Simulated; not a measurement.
The nobelium ion No+ inside a hard spherical wall (all orbitals vanish at R), configuration held at [Rn] 5f14 7s1 and not refilled when levels cross. Method: scalar-relativistic Kohn-Sham, LDA (Slater exchange, VWN5 correlation), spin-polarised, spherical densities, finite nucleus; open shells are filled with parallel spins first (spin-orbit coupling, left out, can overturn this in heavy ions); Fermi nuclear charge, rms radius 5.9 fm (estimated from 0.836 A^(1/3) + 0.57 fm); computed with a radial shooting solver on a logarithmic mesh with Libxc functionals. Eigenvalues in eV for spin up, with the zero of energy where the potential of the charges vanishes at infinity; a dash marks a level that is unbound or too diffuse for the functional's potential to be trusted. A positive occupied level is held by the wall or, in an anion where self-interaction has pushed it up, behind a barrier. The pressure on the wall is -dE/dV.

| R (bohr) | E (hartree) | kinetic (hartree) | e(6s) | e(6p) | e(5f) | e(7s) | e(6d, empty) | e(7p, empty) | pressure (GPa) |
|---|---|---|---|---|---|---|---|---|---|
| free | -36524.0499 | 45117.024 | -71.096 | -33.052 | -13.086 | -10.393 | -6.549 | -5.498 | 0 |
| 20 | -36524.0499 | 45117.024 | -71.096 | -33.052 | -13.086 | -10.393 | -6.549 | -5.498 | < 0.0001 |
| 12 | -36524.0499 | 45117.024 | -71.096 | -33.051 | -13.085 | -10.392 | -6.548 | -5.487 | 0.000109 |
| 10 | -36524.0498 | 45117.025 | -71.090 | -33.045 | -13.079 | -10.386 | -6.538 | -5.425 | 0.00307 |
| 6 | -36524.0283 | 45117.194 | -70.578 | -32.562 | -12.571 | -9.532 | -5.760 | -2.808 | 1.79 |
| 5 | -36523.9720 | 45117.526 | -69.849 | -31.895 | -11.832 | -7.756 | -4.511 | 1.093 | 9.53 |
| 4 | -36523.7377 | 45118.778 | -67.879 | -30.092 | -9.746 | -1.863 | -0.969 | 11.880 | 68.5 |
| 3.5 | -36523.3583 | 45120.750 | -65.508 | -27.803 | -7.131 | 5.792 | 3.276 | 24.258 | 223 |
| 2.5 | -36519.2677 | 45140.079 | -50.087 | -10.195 | 10.555 | 60.326 | 31.724 | 99.345 | 3960 |

Cost: 9 timed runs behind this needed 0.34 to 0.4 s of wall time each (median 0.37 s), on one thread (processor not recorded).
